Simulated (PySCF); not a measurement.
Predicted microwave data (B3LYP/def2-SVPD in PySCF (dipole) on a GFN2-xTB geometry, gas phase) for one isomer of C3H11ClSi3:

```
Rotational constants : A = 1826, B = 586.2, C = 468.8 MHz
Dipole components    : |μa| = 1.55 D, |μb| = 0.68 D, |μc| = 0.46 D
Inertial defect      : -60.72 u·Å²
κ                    : -0.83
```

Problem. Which structure is it? (One computed conformer of each.)
A. `[SiH3:1][C@@H:2]1[CH2:3][CH2:4][Si@H:5]1[SiH2:6][Cl:7]` with C4–Si5–Si6–Cl7 72°, Si1–C2–C3–C4 -139°, C2–C3–C4–Si5 13°, C3–C4–Si5–Si6 -128°, Si1–C2–Si5–C4 132°
B. `[SiH3:1][CH2:2][C@@H:3]1[CH2:4][Si@@H:5]([Cl:6])[SiH2:7]1` with Si1–C2–C3–C4 -174°, C2–C3–C4–Si5 -140°, C3–C4–Si5–Cl6 -105°, C4–Si5–Si7–C3 -9°, C2–C3–Si7–Si5 135°
C. `[CH2:1]=[CH:2][CH2:3][Si@H:4]([SiH3:5])[SiH2:6][Cl:7]` with C1–C2–C3–Si4 -105°, C2–C3–Si4–Si5 -60°, C3–Si4–Si6–Cl7 162°
D. `[SiH3:1][C@@H:2]1[CH2:3][CH2:4][Si@@H:5]1[SiH2:6][Cl:7]` with C4–Si5–Si6–Cl7 174°, Si1–C2–C3–C4 -109°, C2–C3–C4–Si5 -13°, C3–C4–Si5–Si6 129°, Si1–C2–Si5–C4 107°
E. `[SiH3:1][CH2:2][C@@H:3]1[CH2:4][Si@H:5]([Cl:6])[SiH2:7]1` with Si1–C2–C3–C4 -173°, C2–C3–C4–Si5 -144°, C3–C4–Si5–Cl6 135°, C4–Si5–Si7–C3 -11°, C2–C3–Si7–Si5 137°
F. `[SiH3:1]/[CH:2]=[C:3](\[Cl:4])[SiH2:5][CH2:6][SiH3:7]` with C2–C3–Si5–C6 -118°, C3–Si5–C6–Si7 59°

Solution. C. It is C=CC[Si@H]([SiH3])[SiH2]Cl, an asymmetric top, point group C1. The candidates at the same level (rigid rotor, commonest isotopes):

```
                           SMILES  A (MHz)  B (MHz)  C (MHz)  μa (D)  μb (D)  μc (D)  Δ (u·Å²)  point group                        rotor
     [SiH3]/C=C(\Cl)[SiH2]C[SiH3]     1671    632.1    581.1    0.96    0.02    0.85   -232.21           C1  near-prolate asymmetric top
  [SiH3][C@@H]1CC[Si@@H]1[SiH2]Cl     1835    673.0    556.6    1.58    1.05    0.30   -118.44           C1               asymmetric top
 [SiH3]C[C@@H]1C[Si@H](Cl)[SiH2]1     3172    499.9    474.0    1.12    0.36    0.74   -104.14           C1  near-prolate asymmetric top
   [SiH3][C@@H]1CC[Si@H]1[SiH2]Cl     1739    633.7    564.6    0.40    1.24    0.26   -193.03           C1               asymmetric top
       C=CC[Si@H]([SiH3])[SiH2]Cl     1826    586.2    468.8    1.55    0.68    0.46    -60.72           C1               asymmetric top
[SiH3]C[C@@H]1C[Si@@H](Cl)[SiH2]1     3085    506.7    483.9    1.10    0.50    0.87   -116.82           C1  near-prolate asymmetric top
```

`[SiH3]C[C@@H]1C[Si@H](Cl)[SiH2]1` has A 74 % too high; `[SiH3]/C=C(\Cl)[SiH2]C[SiH3]` has C 24 % too high; `[SiH3]C[C@@H]1C[Si@@H](Cl)[SiH2]1` has A 69 % too high; `[SiH3][C@@H]1CC[Si@H]1[SiH2]Cl` has C 20 % too high; `[SiH3][C@@H]1CC[Si@@H]1[SiH2]Cl` has C 19 % too high. No structure here is proved a minimum.

Run times: 6 timed runs behind this (TDDFT B3LYP/def2-SVPD; inputs of 18 atoms) needed 59 s to 1.7 min of wall time each (median 1.7 min), on one thread of Arm Neoverse N1 or Arm Neoverse V1. The hosts were shared with other jobs.
